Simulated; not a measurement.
One geometry of nido-B6H10 (Et for H, site c on B) (C₂H₁₄B₆), several levels of theory.

```yaml
crystal:
  periodic: [false, false, false]
  atoms:
    - {symbol: B, position_ang: [-1.024365, -0.504141, 0.898610]}
    - {symbol: B, position_ang: [-1.096873, 0.954027, 1.835417]}
    - {symbol: B, position_ang: [0.816379, 1.230209, -0.240352]}
    - {symbol: B, position_ang: [0.098747, 2.115040, 1.156111]}
    - {symbol: B, position_ang: [0.486672, 0.414291, 1.286262]}
    - {symbol: B, position_ang: [0.107511, -0.378149, -0.308207]}
    - {symbol: C, position_ang: [0.858459, -1.506042, -1.130892]}
    - {symbol: C, position_ang: [-0.007461, -2.131936, -2.230128]}
    - {symbol: H, position_ang: [-1.487697, -1.472262, 1.439162]}
    - {symbol: H, position_ang: [-1.598067, 1.109668, 2.913240]}
    - {symbol: H, position_ang: [1.831386, 1.582223, -0.774114]}
    - {symbol: H, position_ang: [0.591010, 3.044404, 1.729069]}
    - {symbol: H, position_ang: [1.343676, 0.022392, 2.030491]}
    - {symbol: H, position_ang: [1.142700, -2.288627, -0.402936]}
    - {symbol: H, position_ang: [1.807922, -1.142109, -1.562641]}
    - {symbol: H, position_ang: [0.519300, -2.942545, -2.759706]}
    - {symbol: H, position_ang: [-0.937790, -2.549909, -1.812959]}
    - {symbol: H, position_ang: [-0.300663, -1.385224, -2.987467]}
    - {symbol: H, position_ang: [-1.926570, 0.484340, 0.871690]}
    - {symbol: H, position_ang: [-1.204102, 2.211045, 1.249428]}
    - {symbol: H, position_ang: [0.078850, 2.388304, -0.131583]}
    - {symbol: H, position_ang: [-0.099031, 0.745031, -1.068505]}
basis:
  gaussian: {orbitals: STO-3G}
hamiltonian: {xc: hf}
scf: {omitted_lower_state_checks: [starts]}
output: {orbitals: {seedname: orbitals}}
```

The file start.molden holds the orbitals of an earlier run on this structure, at another level or in another basis.

```sh
$ dft run in.yaml --threads 4 --pin off --events-out ev --progress --plain --max-ram 4787MiB
```

Output, abridged:

```
Functional definition: HF
747 factors; integrals over basis functions are off by at most 1.6e-4 eV
mean field evaluation 1: about -6230.1427 eV, gradient 2.8e1 eV
mean field evaluation 2: about -6230.4598 eV, gradient 2.8e1 eV
mean field evaluation 4: about -6233.8884 eV, gradient 2.1e0 eV
mean field evaluation 8: about -6233.9067 eV, gradient 4.1e-2 eV
mean field -6233.90666753 eV, -229.0918445380 hartree, gradient 6.9e-5 eV, S^2 0.000000; 0 other end points of the search recorded, 0 dependent functions left out
reference -6233.90666753 eV, -229.0918445380 hartree; 28, 28 occupied and 26, 26 virtual orbitals, 747 factors
Total energy: -6233.90666753 eV, -229.0918445380 hartree
Checks for a lower state left out: starts
```

Run time 0.25 s (4 threads of Arm Neoverse V2 on a shared host).

The first input with `gaussian: {orbitals: def2-SVP, initial_orbitals: start.molden}`, `hamiltonian: {xc: pbe, dispersion: d4}` (abridged; 2.1 s):

```
Functional definition: PBE
mean field -6345.46219732 eV, -233.1914346426 hartree, gradient 2.5e-5 eV, S^2 0.000000
Total energy: -6346.02344581 eV, -233.2120601444 hartree
Checks for a lower state left out: starts
```

The first input with `gaussian: {orbitals: def2-TZVP, initial_orbitals: start.molden}`, `hamiltonian: {xc: pbe, dispersion: d4}`, `output: {forces: true, orbitals: {seedname: orbitals}}` (abridged; 5.5 s):

```
Functional definition: PBE
mean field -6352.14599512 eV, -233.4370596816 hartree, gradient 2.2e-5 eV, S^2 0.000000
Total energy: -6352.70726143 eV, -233.4576858380 hartree
Atom 0 force     0.067153     0.032573     0.000317 eV/Å
Atom 1 force     0.046250    -0.004668    -0.000360 eV/Å
Atom 2 force    -0.003153    -0.026096     0.042682 eV/Å
Atom 3 force     0.004311    -0.048315    -0.010486 eV/Å
Atom 4 force     0.005015     0.007855     0.024773 eV/Å
Atom 5 force    -0.036974     0.089172     0.119973 eV/Å
Atom 6 force     0.080626     0.058011     0.102862 eV/Å
Atom 7 force    -0.098756    -0.063979    -0.119793 eV/Å
Atom 8 force     0.051573     0.127883    -0.071945 eV/Å
Atom 9 force     0.065218    -0.020119    -0.152275 eV/Å
Atom 10 force    -0.139890    -0.044806     0.069127 eV/Å
Atom 11 force    -0.068681    -0.118867    -0.078244 eV/Å
Atom 12 force    -0.125626     0.057087    -0.108860 eV/Å
Atom 13 force    -0.014851     0.027751    -0.038361 eV/Å
Atom 14 force    -0.051045    -0.017044     0.013386 eV/Å
Atom 15 force    -0.014960     0.039534     0.032807 eV/Å
Atom 16 force     0.050004     0.025115    -0.011406 eV/Å
Atom 17 force     0.019852    -0.031631     0.038081 eV/Å
Atom 18 force     0.039743    -0.046558     0.054076 eV/Å
Atom 19 force     0.033812    -0.007177     0.030743 eV/Å
Atom 20 force     0.035127    -0.003793     0.028896 eV/Å
Atom 21 force     0.055249    -0.031926     0.034008 eV/Å
Dipole moment:    -0.170171     0.373800    -0.197447 e Å
Checks for a lower state left out: starts
```

The first input with `gaussian: {orbitals: def2-TZVP, initial_orbitals: start.molden}`, `hamiltonian: {xc: {name: B97M-V}}` (abridged; 18 s):

```
Functional definition: B97M-V
mean field -6364.80727663 eV, -233.9023531949 hartree, gradient 2.0e-5 eV, S^2 0.000000
Total energy: -6364.80736942 eV, -233.9023566047 hartree
Checks for a lower state left out: starts
```

The first input with `gaussian: {orbitals: def2-TZVP, initial_orbitals: start.molden}`, `correlation: {method: mp2}` and without the key `hamiltonian` (abridged; 7.5 s):

```
Functional definition: HF
mean field -6312.83456120 eV, -231.9923911313 hartree, gradient 1.0e-6 eV, S^2 0.000000
8 core orbitals not correlated: weight in the atoms' cores, before any rotation towards them, 1.000 or more for the frozen orbitals, at most 0.000 for the correlated occupied ones
second order -28.64413504 eV of doubles, -0.00000000 eV of singles
Total energy: -6341.47869625 eV, -233.0450436784 hartree
Checks for a lower state left out: starts
```

First input, but with `gaussian: {orbitals: def2-TZVP, initial_orbitals: start.molden}`, `hamiltonian: {xc: r2scan, dispersion: d4}` (abridged; 8.5 s):

```
Functional definition: r2SCAN
mean field -6358.35109258 eV, -233.6650928073 hartree, gradient 2.3e-5 eV, S^2 0.000000
Total energy: -6358.49738627 eV, -233.6704690012 hartree
Checks for a lower state left out: starts
```

First input, but with `gaussian: {orbitals: def2-TZVP, initial_orbitals: start.molden}`, `hamiltonian: {xc: {name: LC-wPBE}}` (abridged; 5.5 s):

```
Functional definition: LC-wPBE
mean field -6358.06584787 eV, -233.6546102573 hartree, gradient 9.4e-6 eV, S^2 0.000000
Total energy: -6358.06584788 eV, -233.6546102577 hartree
Checks for a lower state left out: starts
```

Geometry: r2SCAN-D4/def2-SVP.

LC-ωPBE has ω = 0.4 bohr⁻¹. Correlated methods freeze 8 core orbitals.
